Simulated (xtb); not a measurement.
Intended: C6H5O, charge -1, singlet, geometry from GFN2-xTB (a state made from the parent by changing its charge), atoms displaced at random by about 0.06 Å a coordinate, GFN2-xTB (xtb).

The xtb input:
```
$ xtb mol.xyz --gfn 2 --chrg -1 --uhf 0 --opt --iterations 3 --json

# file mol.xyz
12

O      2.19211046     0.84649027     0.26890101
C      1.03305243     0.25353708     0.11103926
C     -0.05437632     1.12098797    -0.61548475
C     -1.30298433     0.61416681    -0.68519078
C     -1.75548905    -0.48513593    -0.10170453
C     -0.68263915    -1.43575423     0.50466629
C      0.69786741    -0.87398704     0.64522799
H      0.16997565     2.06799513    -1.02008429
H     -2.13515581     1.17675624    -1.23684351
H     -2.64722662    -0.98355156    -0.23508199
H     -1.03157516    -2.30921513     0.88852960
H      1.28672561    -1.53167820     1.15512738
```

It wrote (shortened):

```
          :  Broyden damping             0.4000000          :
          :  net charge                         -1          :
          :  unpaired electrons                  0          :
          ...................................................

 iter      E             dE          RMSdq      gap      omega  full diag
   1    -19.8218845 -0.198219E+02  0.502E+00    2.95       0.0  T
   2    -19.8891939 -0.673094E-01  0.232E+00    1.94       1.0  T
   3    -19.8858849  0.330902E-02  0.158E+00    2.42       1.0  T

   *** convergence criteria cannot be satisfied within 3 iterations ***

         #    Occupation            Energy/Eh            Energy/eV
      -------------------------------------------------------------
         1        2.0000           -0.4520211             -12.3001
       ...           ...                  ...                  ...
        12        2.0000           -0.2771666              -7.5421
        13        2.0000           -0.2546853              -6.9303
        14        2.0000           -0.2440663              -6.6414
        15        2.0000           -0.2275442              -6.1918
        16        2.0000           -0.2003927              -5.4530
ERROR STOP

Error termination. Backtrace:
        17        2.0000           -0.1566940              -4.2639
        18        2.0000           -0.1508373              -4.1045 (HOMO)
        19                         -0.0619908              -1.6869 (LUMO)
        20                          0.0118247               0.3218
        21                          0.0948412               2.5808
        22                          0.2125573               5.7840
        23                          0.2429070               6.6098
       ...                                ...                  ...
        33                          0.9899554              26.9381
      -------------------------------------------------------------
                  HL-Gap            0.0888465 Eh            2.4176 eV
             Fermi-level           -0.1064140 Eh           -2.8957 eV

########################################################################
[ERROR] Program stopped due to fatal error
-3- Single point calculation terminated
-2- xtb_calculator_singlepoint: Electronic structure method terminated
-1- scf: Self consistent charge iterator did not converge
########################################################################

abnormal termination of xtb
```

### Question
Why isn't this the intended calculation, and what should change?

### Answer
--iterations 3 is too few SCF cycles. The run doesn't converge: `-1- scf: Self consistent charge iterator did not converge`. Mend: leave the default.
```diff
-$ xtb mol.xyz --gfn 2 --chrg -1 --uhf 0 --opt --iterations 3 --json
+$ xtb mol.xyz --gfn 2 --chrg -1 --uhf 0 --opt --json
```
The mended run converges to -19.64580 Eh.
